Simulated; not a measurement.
A geometry optimisation was started from the structure below. ReO2Cl3, start shape: trigonal bipyramidal, trans O/O.

```xyz
6

Re     0.0000     0.0000     0.0000
O      0.0000     0.0000     1.9331
O      0.0000     0.0000    -1.9331
Cl     2.5042     0.0000     0.0000
Cl    -1.2521     2.1687     0.0000
Cl    -1.2521    -2.1687     0.0000
```
Charge 0, spin multiplicity 1.

Level of theory: PBE0-D3(BJ)/def2-TZVP with def2 ECPs, restricted.

After 6 energy evaluations the energy has fallen by 79.7 kcal/mol and the intended bonds are there, in a shape that is trigonal bipyramidal, trans O/O. The end point (D3h): saddle of order 2, 102i, 102i cm⁻¹. The lowest imaginary mode moves mainly O2, O3. The symmetry of the start probably held the run here.
Displaced along the imaginary mode, the structure relaxes by a further 37.9 kcal/mol and now the bonds are those of the previous point, in a shape that is distorted trigonal bipyramidal, trans Cl/Cl (now against before: Cl–Re 2.29/2.31 against 2.23 Å; O–Re 1.68 against 1.74 Å; sorted bond angles differing by up to 70°). The end point (C2v): minimum.

Final geometry:
```xyz
6

Re     0.0909     0.1962     0.0000
O      0.5956     1.0100     1.3751
O      0.5956     1.0100    -1.3751
Cl     1.8491    -1.2707     0.0000
Cl    -2.0045     1.1196     0.0000
Cl    -1.1268    -1.7670     0.0000
```

Spin–orbit coupling is left out, which matters for heavy atoms. Bonds are judged by distance (1.2 times the sum of covalent radii, 1.32 for bridging hydrogen, 1.5 where pieces are held stiffly; atoms across a flat four-ring of two O, N, S or halogen bridges, and doubly bridged s-block atoms, are not joined).
